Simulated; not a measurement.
Coupled-cluster diagnostics for InEt2(NH2) (C₄H₁₂InN).

Geometry of the singlet (B3LYP-D4/def2-SVP):

Cartesian coordinates in Å:
```
C -0.139 0.731 1.703
C 0.897 0.442 2.791
C -0.892 -0.526 -2.054
C -1.590 0.765 -2.491
In 0.182 -0.414 -0.143
N 1.834 -1.614 -0.013
H -1.161 0.507 2.055
H -0.140 1.800 1.428
H 0.709 1.030 3.708
H 0.898 -0.621 3.086
H 1.920 0.683 2.459
H -1.623 -1.347 -1.947
H -0.161 -0.861 -2.809
H -2.124 0.640 -3.451
H -2.335 1.104 -1.752
H -0.876 1.595 -2.629
H 2.174 -2.225 -0.749
H 2.427 -1.689 0.808
```

In the def2 sets In takes a core potential; there is no spin–orbit coupling. Correlated methods freeze 9 core orbitals; core or outer-core shells of In are correlated, in sets that lack core-valence functions.

(1) Estimate the CCSD(T) correlation energy, the shares of MP2 and (T), T1 and the reference's ⟨S²⟩ for: charge 0, singlet, own geometry in def2-SVP; and the rough time on 4 threads of Arm Neoverse V2 on a shared host.

Answers

(1) 
```csv
state,basis,correlation (eV),MP2 share (%),(T) share (%),T1,⟨S²⟩ (pure),wall time
"charge 0, singlet, own geometry",def2-SVP,-26.038,89.1,3.0,0.012,0.00 (0.00),56 s
```
Customary marks for T1 are 0.02 (closed shells), 0.045 (open shells) and about 0.05 (3d metals). T1 stays under 0.02 throughout.
